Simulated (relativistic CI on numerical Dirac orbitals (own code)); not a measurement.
**One change at a time: Pa⁶⁵⁺**

Base calculation: Dirac-Coulomb-Breit CI, separate exchange-only KLI orbitals for each configuration, a model potential for QED, unscaled Slater integrals.

CI space (outside the closed core [Ne]): 3s²3p⁶3d⁸, 3s²3p⁵3d⁹, 3s²3p⁴3d¹⁰, 3s3p⁶3d⁹, 3p⁶3d¹⁰, 3s3p⁵3d¹⁰, 3s²3p⁶3d⁷4s, 3s²3p⁶3d⁷4p, 3s²3p⁴3d⁹4s, 3s²3p⁶3d⁷4d, 3s²3p⁴3d⁹4p, 3s²3p⁵3d⁸4s, 3s²3p⁶3d⁷4f, 3s²3p⁴3d⁹4d, 3s²3p⁵3d⁸4p, 3s3p⁵3d⁹4s. Levels of other configurations are missing.

Variants: (1) P86 correlation estimate; (2) only the first 3 configurations. Shifts of the energy above 3s²3p⁶3d⁸ ³F4, in eV, for the lowest level and the first level of each name with at least 55 % of one term (blank where a level changes its place among those of its configuration and J or its character, or is not in the variant):

```csv
Level,Base,Δ(1),Δ(2)
3s²3p⁶3d⁸ ³F4,0.00,0.00,0.00
3s²3p⁶3d⁸ ³F3,178.87,0.00,-0.07
3s²3p⁶3d⁸ ¹G4,197.49,0.00,-0.07
3s²3p⁶3d⁸ ³P1,199.10,0.00,+0.01
3s²3p⁶3d⁸ ³F2,367.09,0.00,-0.01
3s²3p⁵3d⁹ ³F°4,660.16,+0.36,+0.30
3s²3p⁵3d⁹ ³D°3,694.46,+0.36,+0.99
3s²3p⁵3d⁹ ¹P°1,709.05,+0.36,+1.98
3s²3p⁵3d⁹ ³P°0,869.48,+0.36,+1.03
3s²3p⁵3d⁹ ³F°3,871.02,+0.36,+0.57
3s²3p⁴3d¹⁰ ³P2,1363.92,+0.68,+1.10
3s²3p⁴3d¹⁰ ¹S0,1392.00,+0.68,+1.04
3s²3p⁵3d⁹ ³F°2,1728.84,+0.36,+0.54
3s3p⁶3d⁹ ³D3,1898.78,+0.54,
```

At this charge energies of transitions that change n are usually good to better than 1 %, and those within a shell (Δn = 0) to a few per cent.

Ionisation energy from the two ground configurations alone: base 7511.47 eV; P86 correlation estimate 7513.74 eV. The NIST ASD value (theoretical) is 7510 eV.

LS names give the leading component of a level, which can be under half, so a name can repeat, a term be missing and a line seem to break the LS rules.

Run times: 3 timed runs behind this took 0.17 to 1.7 s of wall time each, on one thread (processor not recorded).
